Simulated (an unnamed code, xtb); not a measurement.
One start relaxed at several levels (xtb for GFN2-xTB, else the unnamed code in def2-TZVP; the unnamed code runs unrestricted): C3H9B2, drawn as BC(B)([CH2])C.

```xyz
14

B     -1.5696    -0.2032     0.4810
C      0.5406     1.1098     1.0365
B     -0.1555     0.8499    -1.4113
C      0.7697    -1.1382    -0.0716
C     -0.0758     0.1425     0.0224
H     -2.3634     0.6614     0.6232
H     -1.8895    -1.3177     0.7118
H      1.5694     1.4089     0.7380
H      0.5775     0.6621     2.0540
H      0.2265     1.9583    -1.5643
H     -0.5954     0.2635    -2.3390
H      0.3307    -1.8546    -0.8012
H      0.8285    -1.6422     0.9179
H      1.8061    -0.9005    -0.3975
```
Charge 0, spin multiplicity 2.

Bonds are judged by distance (1.2 times the sum of covalent radii, 1.32 for bridging hydrogen, 1.5 where pieces are held stiffly; atoms across a flat four-ring of two O, N, S or halogen bridges, and doubly bridged s-block atoms, are not joined).

The multiplicity alone is fixed; the levels may sit in different spatial states.

```
level       first stationary point  lowering from it (kcal/mol)                                                  final structure  point group  B–B bonds (Å)   B–C bonds (Å)   C–C bonds (Å)  lowest mode (cm⁻¹)  rough cost (core-s, shared machine)
----------  ----------------------  ---------------------------  ---------------------------------------------------------------  -----------  -------------  --------------  --------------  ------------------  -----------------------------------
GFN2-xTB                   minimum                          0.0                   formed B–C (bonds: 3 B–C, 4 B–H, 2 C–C, 5 C–H)           C1              -  1.535 to 1.832  1.447 to 1.500                 118                                    -
PBE-D3(BJ)                 minimum                          0.0  formed B–C, B–B, B–H (bonds: 1 B–B, 3 B–C, 5 B–H, 2 C–C, 5 C–H)           C1          1.836  1.605 to 1.676  1.456 to 1.489                 124                                  400
```

GFN2-xTB: This xTB method has no spin polarisation; the multiplicity only sets the occupations.
PBE-D3(BJ): Another start of this set ends 2.50 kcal/mol lower at this level (bonds 1 B–B, 4 B–C, 4 B–H, 1 C–C, 6 C–H; C1).
PBE-D3(BJ): At the end point <S²> = 0.75.
